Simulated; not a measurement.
The numbers below are computed, except where a source is named.
Md0.5+, 100.5 electrons, occupied as [Hg] 5f(up 6.5, down 6.5) 7s2 6p(up 3, down 2.5) (fractional occupations, a model configuration). Code: a radial shooting solver on a logarithmic mesh with Libxc functionals. Model: scalar-relativistic Kohn-Sham, PBE, spin-polarised, spherical densities, finite nucleus; Fermi nuclear charge, rms radius 5.89 fm (estimated from 0.836 A^(1/3) + 0.57 fm).

Normalised radial functions P(r) = r R(r), r in bohr:

```
   r/bohr * 7s up (the largest magnitude, 0.609, reaches the edge; | marks zero)
0.0008021                             |*
 0.001105                             |*
 0.001509                             | *
 0.002078                             | *
 0.002862                             | *
 0.003941                             | *
 0.005428                             | *
 0.007475                             | *
  0.01021                             |*
  0.01406                             *
  0.01937                           * |
  0.02667                          *  |
  0.03673                          *  |
  0.05058                            *|
  0.06965                             |  *
  0.09516                             |   *
    0.131                             |*
   0.1805                        *    |
   0.2485                        *    |
   0.3422                             |   *
   0.4713                             |       *
   0.6439                            *|
   0.8867                 *           |
    1.221                    *        |
    1.682                             |       *
    2.316                             |                      *
    3.189                             |                          *
    4.357                             |                   *
        6                             |        *
    8.263                             | *
    11.38                             *
```

7s up: eigenvalue -7.462 eV, 6 radial nodes at r = 0.0128, 0.0542, 0.140, 0.304, 0.633, 1.47 bohr, <r> = 3.49 bohr, 90 % of the charge inside 5.11 bohr.

Timing: the calculation behind this took 0.66 s of wall time on one thread (processor not recorded).
